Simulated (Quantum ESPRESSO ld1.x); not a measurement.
ld1.x (Quantum ESPRESSO 7.5) input

```
 &input
    zed=101.0,
    iswitch=1,
    rel=2,
    dft='RXC-VWN',
    config='[Rn] 5f4',
    rel_dist='energy',
    lsmall=.true.,
    prefix='ld1',
    max_out_wfc=37,
    file_charge='ld1.rho',
 /
```

Command: `OMP_NUM_THREADS=1 ld1.x < ld1.in > ld1.out`

It prints (banner and zero overlaps left out):

```
     Program LD1 v.7.5 starts

     --------------------------- All-electron run ----------------------------

     dirac relativistic calculation

     atomic number is101.00
     dft =RXC-VWN   lsd =0 sic =0 latt =0  beta=0.20 tr2=1.0E-14
     Exchange-correlation= RXC-VWN
                           (   3   2   0   0   0   0   0)
     mesh =2153 r(mesh) =  99.57185 a.u. xmin = -8.00 dx = 0.00800
     1 Ry =  13.60569312 eV, c = 137.03599908

     n l j   nl                  e(Ry)          e(Ha)          e(eV)
     Spin orbit split results
     1 0 0.5 1S 1( 2.00)    -10673.8378     -5336.9189   -145224.9618
     2 0 0.5 2S 1( 2.00)     -2082.1023     -1041.0512    -28328.4451
     2 1 0.5 2P 1( 2.00)     -2012.6478     -1006.3239    -27383.4685
     2 1 1.5 2P 1( 4.00)     -1567.1962      -783.5981    -21322.7907
     3 0 0.5 3S 1( 2.00)      -553.0278      -276.5139     -7524.3271
     3 1 0.5 3P 1( 2.00)      -521.8396      -260.9198     -7099.9890
     3 1 1.5 3P 1( 4.00)      -416.5173      -208.2587     -5667.0069
     4 0 0.5 4S 1( 2.00)      -159.7813       -79.8906     -2173.9352
     4 1 0.5 4P 1( 2.00)      -145.4186       -72.7093     -1978.5205
     4 1 1.5 4P 1( 4.00)      -116.5955       -58.2978     -1586.3629
     3 2 1.5 3D 1( 4.00)      -369.7576      -184.8788     -5030.8090
     3 2 2.5 3D 1( 6.00)      -349.5850      -174.7925     -4756.3465
     5 0 0.5 5S 1( 2.00)       -48.7835       -24.3918      -663.7337
     5 1 0.5 5P 1( 2.00)       -42.7874       -21.3937      -582.1520
     5 1 1.5 5P 1( 4.00)       -34.9968       -17.4984      -476.1554
     4 2 1.5 4D 1( 4.00)       -94.5505       -47.2753     -1286.4252
     4 2 2.5 4D 1( 6.00)       -89.4374       -44.7187     -1216.8582
     6 0 0.5 6S 1( 2.00)       -17.7902        -8.8951      -242.0483
     5 2 1.5 5D 1( 4.00)       -26.2533       -13.1267      -357.1950
     5 2 2.5 5D 1( 6.00)       -25.0423       -12.5211      -340.7174
     4 3 2.5 4F 1( 6.00)       -60.2710       -30.1355      -820.0290
     4 3 3.5 4F 1( 8.00)       -58.8313       -29.4156      -800.4404
     6 1 0.5 6P 1( 2.00)       -15.6031        -7.8016      -212.2912
     6 1 1.5 6P 1( 4.00)       -13.6222        -6.8111      -185.3389
     5 3 2.5 5F 1( 4.00)       -14.8696        -7.4348      -202.3119
     5 3 3.5 5F 1( 0.00)       -14.6277        -7.3138      -199.0198
     Averaged results
     1 0     1S 1( 2.00)    -10673.8378     -5336.9189   -145224.9618
     2 0     2S 1( 2.00)     -2082.1023     -1041.0512    -28328.4451
     2 1     2P 1( 6.00)     -1715.6801      -857.8400    -23343.0166
     3 0     3S 1( 2.00)      -553.0278      -276.5139     -7524.3271
     3 1     3P 1( 6.00)      -451.6247      -225.8124     -6144.6676
     4 0     4S 1( 2.00)      -159.7813       -79.8906     -2173.9352
     4 1     4P 1( 6.00)      -126.2032       -63.1016     -1717.0821
     3 2     3D 1(10.00)      -357.6541      -178.8270     -4866.1315
     5 0     5S 1( 2.00)       -48.7835       -24.3918      -663.7337
     5 1     5P 1( 6.00)       -37.5936       -18.7968      -511.4876
     4 2     4D 1(10.00)       -91.4827       -45.7413     -1244.6850
     6 0     6S 1( 2.00)       -17.7902        -8.8951      -242.0483
     5 2     5D 1(10.00)       -25.5267       -12.7633      -347.3084
     4 3     4F 1(14.00)       -59.4483       -29.7242      -808.8355
     6 1     6P 1( 6.00)       -14.2825        -7.1412      -194.3230
     5 3     5F 1( 4.00)       -14.7314        -7.3657      -200.4307

     final scf error:  6.9E-15 reached in  35 iterations

     Etot =  -71416.862500 Ry,  -35708.431250 Ha, -971675.914982 eV

     Ekin =   92885.754213 Ry,   46442.877106 Ha, 1263775.067319 eV
     Encl = -188263.170539 Ry,  -94131.585269 Ha,-2561450.924714 eV
     Eh   =   24855.341321 Ry,   12427.670661 Ha,  338174.146484 eV
     Exc  =    -894.787495 Ry,    -447.393748 Ha,  -12174.204072 eV
```

Run on one thread of a shared host, so times are rough (Intel(R) Xeon(R) Processor @ 2.60GHz): 0.91 s of CPU time, 0.92 s wall, 35 iterations on 2153 mesh points.
